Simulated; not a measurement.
Values are calculated unless marked as measured or tabulated.
Q: The mean radii <r> (bohr) of the occupied orbitals of an atom or ion are listed with their occupations. Level of theory: scalar-relativistic Kohn-Sham, PBE, spin-polarised, spherical densities, finite nucleus; Fermi nuclear charge, rms radius of each element as measured or else 0.836 A^(1/3) + 0.57 fm (a radial shooting solver on a logarithmic mesh with Libxc functionals).

| orbital | occ. | <r> |
|---|---|---|
| 1s | 2 | 0.01143 |
| 2s | 2 | 0.04790 |
| 2p | 6 | 0.04633 |
| 3s | 2 | 0.1241 |
| 3p | 6 | 0.1312 |
| 3d | 10 | 0.1201 |
| 4s | 2 | 0.2658 |
| 4p | 6 | 0.2917 |
| 4d | 10 | 0.3012 |
| 4f | 14 | 0.2897 |
| 5s | 2 | 0.5354 |
| 5p | 6 | 0.6104 |
| 5d | 10 | 0.7020 |
| 6s | 2 | 1.171 |
| 6p | 6 | 1.485 |
| 5f | 14 | 0.9817 |

Name the element and its charge. Open shells, if any, are filled with parallel spins first.

A: Z = 103, lawrencium, charge +3: Lr3+ in [Rn] 5f14. The 1s radius gives Z: for a bare nucleus <r> = (2 gamma + 1)/(2Z) with gamma = sqrt(1 - (Z/c)^2), 0.01126 bohr for Z = 103, and screening makes it slightly larger (0.01143 here). The occupations add up to 100, and the charge is Z minus that.

Cost: the run behind this needed 0.32 s of wall time on one thread (processor not recorded).
